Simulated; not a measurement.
The zinc ion Zn4+, configuration [Ne] 3s2 3p5 3d8 4p1 (not the ground configuration). Calculated with a radial shooting solver on a logarithmic mesh with Libxc functionals: scalar-relativistic Kohn-Sham, PBEsol, spin-unpolarised, spherical densities, point nucleus.

Normalised radial functions P(r) = r R(r), r in bohr:

r              4p
0.005434   0.0034
0.008106   0.0071
0.012      0.0144
0.01775    0.0284
0.02628    0.0541
0.03889    0.0970
0.05755    0.1585
0.08517    0.2240
0.1271     0.2458
0.188      0.1461
0.2783    -0.1047
0.4118    -0.3659
0.6095    -0.3431
0.902      0.0915
1.335      0.6353
1.991      0.7851
2.947      0.4380
4.362      0.0980
6.455      0.0061

4p: eigenvalue -42.722 eV, 2 radial nodes at r = 0.241, 0.846 bohr, <r> = 2.01 bohr, 90 % of the charge inside 2.93 bohr.

Run time: the calculation behind this needed 0.1 s on one thread (processor not recorded).
